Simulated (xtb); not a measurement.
Relaxation of iminoborane (intended: SMILES B=N; every atom displaced at random, sigma 0.10 A). Method: GFN2-xTB as run in xtb 6.7.1.

```bash
xtb start.xyz --gfn 2 --chrg 0 --uhf 0 --ohess vtight --cycles 600 --iterations 500
```

```xyz
4

B      0.016306     0.444254    -0.387744
N     -0.011479    -0.598645     0.463659
H     -0.022086     1.464804    -1.081802
H      0.017259    -1.310412     1.005887
```

Output:

```
   -------------------------------------------------
          |                Calculation Setup                |
           -------------------------------------------------

          program call               : xtb start.xyz --gfn 2 --chrg 0 --uhf 0 --ohess vtight --cycles 600 --iterations 500
          coordinate file            : start.xyz


           -------------------------------------------------
          |                 G F N 2 - x T B                 |
           -------------------------------------------------

        Reference                      10.1021/acs.jctc.8b01176
      * Hamiltonian:
        H0-scaling (s, p, d)           1.850000    2.230000    2.230000
        zeta-weighting                 0.500000
      * Dispersion:
        s8                             2.700000
        a1                             0.520000
        a2                             5.000000
        s9                             5.000000
      * Repulsion:
        kExp                           1.500000    1.000000
        rExp                           1.000000
      * Coulomb:
        alpha                          2.000000
        third order                    shell-resolved
        anisotropic                    true
        a3                             3.000000
        a5                             4.000000
        cn-shift                       1.200000
        cn-exp                         4.000000
        max-rad                        5.000000


          ...................................................
          :                      SETUP                      :
          :.................................................:
          :  # basis functions                  10          :
          :  # atomic orbitals                  10          :
          :  # shells                            6          :
          :  # electrons                        10          :
          :  max. iterations                   500          :
          :  Hamiltonian                  GFN2-xTB          :
          :  restarted?                      false          :
          :  GBSA solvation                  false          :
          :  PC potential                    false          :
          :  electronic temp.          300.0000000     K    :
          :  accuracy                    1.0000000          :
          :  -> integral cutoff          0.2500000E+02      :
          :  -> integral neglect         0.1000000E-07      :
          :  -> SCF convergence          0.1000000E-05 Eh   :
          :  -> wf. convergence          0.1000000E-03 e    :
          :  Broyden damping             0.4000000          :
          :  net charge                          0          :
          :  unpaired electrons                  0          :
          ...................................................

 iter      E             dE          RMSdq      gap      omega  full diag
   1     -5.1918002 -0.519180E+01  0.134E+01    5.98       0.0  T
   2     -5.2205508 -0.287506E-01  0.818E+00    5.76       1.0  T
   3     -5.2135011  0.704977E-02  0.283E+00    6.22       1.0  T
   4     -5.2245986 -0.110976E-01  0.113E+00    5.72       1.0  T
   5     -5.2249949 -0.396307E-03  0.878E-01    6.01       1.0  T
   6     -5.2282084 -0.321343E-02  0.387E-01    5.80       1.0  T
   7     -5.2290582 -0.849808E-03  0.600E-02    5.87       1.0  T
   8     -5.2290772 -0.190631E-04  0.904E-03    5.86       5.5  T
   9     -5.2290773 -0.534461E-07  0.382E-03    5.86      13.1  T
  10     -5.2290774 -0.654161E-07  0.162E-03    5.86      30.8  T
  11     -5.2290774 -0.150259E-07  0.133E-04    5.86     375.4  T
  12     -5.2290774 -0.106874E-09  0.234E-05    5.86    2135.6  T

   *** convergence criteria satisfied after 12 iterations ***

         #    Occupation            Energy/Eh            Energy/eV
      -------------------------------------------------------------
         1        2.0000           -0.5721514             -15.5690
         2        2.0000           -0.4880801             -13.2813
         3        2.0000           -0.4547637             -12.3748
         4        2.0000           -0.3987408             -10.8503
         5        2.0000           -0.3987012             -10.8492 (HOMO)
         6                         -0.1832785              -4.9873 (LUMO)
         7                         -0.1822520              -4.9593
         8                          0.0325738               0.8864
         9                          0.3455697               9.4034
        10                          0.8802940              23.9540
      -------------------------------------------------------------
                  HL-Gap            0.2154227 Eh            5.8619 eV
             Fermi-level           -0.2909898 Eh           -7.9182 eV


         :::::::::::::::::::::::::::::::::::::::::::::::::::::
         ::                     SUMMARY                     ::
         :::::::::::::::::::::::::::::::::::::::::::::::::::::
[...]
      -------------------------------------------------------------
         1        2.0000           -0.5718538             -15.5609
         2        2.0000           -0.4915581             -13.3760
         3        2.0000           -0.4516253             -12.2893
         4        2.0000           -0.4092869             -11.1373
         5        2.0000           -0.4092798             -11.1371 (HOMO)
         6                         -0.1438795              -3.9152 (LUMO)
         7                         -0.1438321              -3.9139
         8                          0.0732995               1.9946
         9                          0.3407137               9.2713
        10                          1.1888642              32.3506
      -------------------------------------------------------------
                  HL-Gap            0.2654002 Eh            7.2219 eV
             Fermi-level           -0.2765796 Eh           -7.5261 eV

     #   Z          covCN         q      C6AA      α(0)
     1   5 B        1.788     0.239    36.938    12.805
     2   7 N        1.702    -0.347    29.728     8.061
     3   1 H        0.947    -0.063     4.405     3.281
     4   1 H        0.861     0.171     1.269     1.764

 Mol. C6AA /au·bohr⁶  :        213.971449
 Mol. C8AA /au·bohr⁸  :       5551.224561
 Mol. α(0) /au        :         25.911184


Wiberg/Mayer (AO) data.
largest (>0.10) Wiberg bond orders for each atom

 ---------------------------------------------------------------------------
     #   Z sym  total        # sym  WBO       # sym  WBO       # sym  WBO
 ---------------------------------------------------------------------------
     1   5 B    3.479 --     2 N    2.484     3 H    0.985
     2   7 N    3.445 --     1 B    2.484     4 H    0.955
     3   1 H    0.996 --     1 B    0.985
     4   1 H    0.971 --     2 N    0.955
 ---------------------------------------------------------------------------

Topologies differ in total number of bonds
Writing topology from bond orders to xtbtopo.mol

molecular dipole:
                 x           y           z       tot (Debye)
 q only:        0.005      -0.028       0.031
   full:        0.008       0.020       0.000       0.055
Molecule has the following symmetry elements: (Cinf) (sigma)
It seems to be the Cinfv point group
molecular quadrupole (traceless):
                xx          xy          yy          xz          yz          zz
 q only:       -0.372      -0.010       0.316       0.007      -0.543       0.056
  q+dip:       -2.068      -0.034       1.847       0.026      -2.994       0.220
   full:       -0.871      -0.021       0.749       0.016      -1.269       0.122

           -------------------------------------------------
          |                Geometry Summary                 |
           -------------------------------------------------

      molecular mass/u    :       26.8336128
   center of mass at/Å    :       -0.0004170      -0.0869364       0.0604856
  moments of inertia/u·Å² :        0.5846729E-03   0.1514812E+02   0.1514865E+02
rotational constants/cm⁻¹ :        0.2883259E+05   0.1112853E+01   0.1112814E+01

 * 3 selected distances

     #   Z          #   Z                                           value/Å
     1   5 B        2   7 N                                       1.2400667 (max)
     1   5 B        3   1 H                                       1.1398778
     2   7 N        4   1 H                                       0.9894793 (min)

 * 3 distinct bonds (by element types)

   Z      Z             #   av. dist./Å        max./Å        min./Å
   1 H    5 B           1     1.1398778     1.1398778     1.1398778
   1 H    7 N           1     0.9894793     0.9894793     0.9894793
   5 B    7 N           1     1.2400667     1.2400667     1.2400667

           -------------------------------------------------
          |               Frequency Printout                |
           -------------------------------------------------
 projected vibrational frequencies (cm⁻¹)
eigval :       -0.00    -0.00    -0.00     0.00     0.00     0.00
eigval :      432.48   640.56   682.33  1980.92  2937.18  3716.50
 reduced masses (amu)
   1:  8.61   2:  8.56   3:  9.56   4: 12.95   5:  9.32   6:  6.59   7:  4.93   8:  2.64
   9:  2.26  10: 10.04  11:  2.87  12:  2.18
 IR intensities (km·mol⁻¹)
   1: 10.11   2: 13.29   3:  2.61   4: 40.32   5:  9.61   6: 29.19   7:120.63   8: 17.67
   9:  5.35  10: 31.82  11: 77.72  12: 11.99
 Raman intensities (Ä⁴*amu⁻¹)
   1:  0.00   2:  0.00   3:  0.00   4:  0.00   5:  0.00   6:  0.00   7:  0.00   8:  0.00
   9:  0.00  10:  0.00  11:  0.00  12:  0.00
 output can be read by thermo (or use thermo option).
 writing <g98.out> molden fake output.
 recommended (thermochemical) frequency scaling factor: 1.0
           -------------------------------------------------
          |             Thermodynamic Functions             |
           -------------------------------------------------

cin symmetry found (for desy threshold:  0.10E+00) used in thermo

          ...................................................
          :                      SETUP                      :
          :.................................................:
          :  # frequencies                           6      :
          :  # imaginary freq.                       0      :
          :  linear?                             false      :
          :  only rotor calc.                    false      :
          :  symmetry                              cin      :
          :  rotational number                       1      :
          :  scaling factor                  1.0000000      :
          :  rotor cutoff                   50.0000000 cm⁻¹ :
          :  imag. cutoff                  -20.0000000 cm⁻¹ :
          :.................................................:

    mode    ω/cm⁻¹     T·S(HO)/kcal·mol⁻¹    T·S(FR)/kcal·mol⁻¹   T·S(vib)
   ------------------------------------------------------------------------
   ------------------------------------------------------------------------

   temp. (K)  partition function   enthalpy   heat capacity  entropy
                                   cal/mol     cal/K/mol   cal/K/mol   J/K/mol
 298.15  VIB   1.24                  338.020      3.223      1.565
         ROT   28.0                  888.752      2.981      9.601
         INT   34.8                 1226.772      6.204     11.166
         TR   0.134E+27             1481.254      4.968     35.780
         TOT                        2708.0260    11.1722    46.9469   196.4258

       T/K    H(0)-H(T)+PV         H(T)/Eh          T*S/Eh         G(T)/Eh
   ------------------------------------------------------------------------
    298.15    0.431551E-02    0.279856E-01    0.223060E-01    0.567962E-02
   ------------------------------------------------------------------------

         :::::::::::::::::::::::::::::::::::::::::::::::::::::
         ::                  THERMODYNAMIC                  ::
         :::::::::::::::::::::::::::::::::::::::::::::::::::::
         :: total free energy          -5.166395738482 Eh   ::
         ::.................................................::
         :: total energy               -5.172075354592 Eh   ::
         :: zero point energy           0.023670087668 Eh   ::
         :: G(RRHO) w/o ZPVE           -0.017990471558 Eh   ::
         :: G(RRHO) contrib.            0.005679616111 Eh   ::
         :::::::::::::::::::::::::::::::::::::::::::::::::::::

optimized geometry written to: xtbopt.xyz


           -------------------------------------------------
          | TOTAL ENERGY               -5.172075354592 Eh   |
          | TOTAL ENTHALPY             -5.144089752738 Eh   |
          | TOTAL FREE ENERGY          -5.166395738482 Eh   |
          | GRADIENT NORM               0.000702836407 Eh/α |
          | HOMO-LUMO GAP               7.221908250374 eV   |
           -------------------------------------------------
```

xtb reports convergence, but the final gradient norm is 0.00070 Eh/bohr, larger than `vtight` should leave. HBNH is linear, but the run ended very slightly bent and xtb treated it as non-linear (`linear? false`). It therefore lists six vibrations instead of seven: the partner of the bend at 432 cm⁻¹ was projected out as a rotation, and the bends at 641 and 682 cm⁻¹ should be a degenerate pair. The printed zero-point energy, entropy, enthalpy and free energy lack that mode and use a non-linear rotor, so they are not the right values for the linear molecule.
